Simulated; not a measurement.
Mulliken charges of `C=C(F)C(F)(F)F` from ωB97M-V/def2-TZVPP (PBE0-D4/def2-TZVP geometry).

```csv
atom,x (Å),y (Å),z (Å),charge (e)
C1,0.141,-0.942,1.074,-0.212
C2,-0.035,-0.526,-0.162,0.124
F3,-0.226,-1.353,-1.186,-0.175
C4,-0.051,0.909,-0.615,0.481
F5,-1.219,1.217,-1.184,-0.153
F6,0.143,1.740,0.408,-0.161
F7,0.906,1.134,-1.520,-0.153
H8,0.136,-1.999,1.302,0.120
H9,0.292,-0.226,1.867,0.130
```

Q: By hand: the dipole of these point charges (1 e Å = 4.8032 D).

A: Σ q r = (0.060, -0.101, 0.411) e Å, of length 0.427 e Å = 2.05 D.

Q: How does the dipole of the full density compare? (Estimate.)

A: The calculation gave: (0.051, -0.210, 0.381) e Å, 2.10 D; the point charges give 0.98 times that, at 15° from its direction.

Point charges leave out the atoms' own dipoles, such as those of lone pairs, and Mulliken's split depends on the basis, so the close match here is no proof of good charges.

Wall-clock times of runs on this molecule (9 atoms): PBE0-D4/def2-TZVPP single point, 2.5 s; B97M-V/def2-TZVPP single point, 6 s; PBE0-D4/def2-TZVP relaxation, 22 s; PBE0-D4/def2-TZVP vibrational analysis, 1.9 min. They ran on 4 threads (processor not recorded). The program was a development build.
